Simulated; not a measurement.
The californium ion Cf37+, configuration [Kr] 4d10 4f14 5s1. Calculated with a radial shooting solver on a logarithmic mesh with Libxc functionals: scalar-relativistic Kohn-Sham, LDA (Slater exchange, VWN5 correlation), spin-polarised, spherical densities, finite nucleus; open shells are filled with parallel spins first (spin-orbit coupling, left out, can overturn this in heavy ions); Fermi nuclear charge, rms radius 5.84 fm (estimated from 0.836 A^(1/3) + 0.57 fm).

Normalised radial functions P(r) = r R(r), r in bohr:

```
   r/bohr * 4d up, o 5s down (the largest magnitude, 2, reaches the edge; | marks zero, & curves that meet)
 0.001845                             *   o
 0.002097                             *   o
 0.002384                             *   o
 0.002709                             *    o
 0.003079                             *    o
   0.0035                             *    o
 0.004009                             *    o
 0.004557                             *    o
 0.005179                             *    o
 0.005886                             *    o
  0.00669                             *   o
 0.007604                             *   o
 0.008642                             *  o
 0.009822                             *  o
  0.01116                             |*o
  0.01269                             |&
  0.01442                            o|*
  0.01639                           o |*
  0.01863                          o  | *
  0.02117                        o    |  *
  0.02406                       o     |  *
  0.02735                      o      |   *
  0.03108                      o      |     *
  0.03533                      o      |      *
  0.04015                       o     |        *
  0.04563                        o    |          *
  0.05186                           o |           *
  0.05895                             |o            *
    0.067                             |   o           *
  0.07614                             |      o         *
  0.08654                             |        o       *
  0.09836                             |         o    *
   0.1118                             |        o  *
   0.1271                             |     o *
   0.1444                             |o*
   0.1641                        &    |
   0.1865                 * o         |
    0.212          *    o             |
   0.2429     *         o             |
   0.2761  *                o         |
   0.3138  *                       o  |
   0.3566    *                        |    o
   0.4053        *                    |             o
   0.4606             *               |                   o
   0.5236                  *          |                      o
    0.595                      *      |                     o
   0.6763                         *   |                 o
   0.7686                           * |           o
   0.8736                            *|      o
   0.9929                             *   o
    1.128                             * o
    1.283                             *o
    1.458                             &
    1.657                             &
```

4d up: eigenvalue -2075.0 eV, 1 radial node at r = 0.150 bohr, <r> = 0.317 bohr, 90 % of the charge inside 0.465 bohr. 5s down (empty): eigenvalue -1450.6 eV, 4 radial nodes at r = 0.0137, 0.0572, 0.148, 0.330 bohr, <r> = 0.538 bohr, 90 % of the charge inside 0.748 bohr.

Timing: the calculation behind this took 0.22 s on one thread (processor not recorded).
